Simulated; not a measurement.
Reactions of `CC(F)C=N`.

Gas-phase electronic energies from the program, PBE0-D4/def2-TZVP geometries. CCSD(T)/CBS is the MP2 limit (def2-TZVPP, def2-QZVPP) plus CCSD(T) − MP2 in def2-TZVPP, frozen cores. This one scheme is used for every species. DFT in def2-TZVPP. B3LYP here is the variant with VWN-RPA as its local correlation; programs differ in this. Elements past krypton have def2 core potentials. For Br, Cd, I outer-core shells are correlated without core-valence functions, which leaves a few kJ/mol of doubt a bond. Scalar relativity is left out up to krypton. One conformer a species, not always the lowest.

```tsv
reaction	CCSD(T)/CBS(def2) (kJ/mol)
`CC(F)C=N` + `N=C[SiH3]` → `C/N=C\[SiH3]` + `N=CCF`	39
`CC(F)C=N` + HBr → `N=CBr` + `CCF`	?
`CC(F)C=N` + HI → `CC(F)I` + `C=N`	31
`CC(F)C=N` + `BO` → `BOC=N` + `CCF`	25
`CC(F)C=N` + `OCF` → `CC(F)OCF` + `C=N`	?
`CC(F)C=N` + `[OH][Cd][SH]` → `C[S][Cd][OH]` + `N=CCF`	45
```

(1) Fill in the missing values. (Best estimate.)

Largest T1 diagnostic: 0.015, for `[OH][Cd][SH]`.

Answers

(1) The program gave: `CC(F)C=N` + HBr → `N=CBr` + `CCF`: +29.8 kJ/mol; `CC(F)C=N` + `OCF` → `CC(F)OCF` + `C=N`: +20.2 kJ/mol.

Wall times of runs on species here (2 to 12 atoms): PBE0-D4/def2-TZVPP single point (16 runs), 0.35 to 3.8 s each; PBE0-D4/def2-TZVP vibrational analysis (15 runs), 3.5 s to 3.1 min each. They ran on 2 to 4 threads of various AMD EPYC, Arm Neoverse and Intel Xeon processors (where recorded). Some hosts were shared with other jobs. The program was a development build.
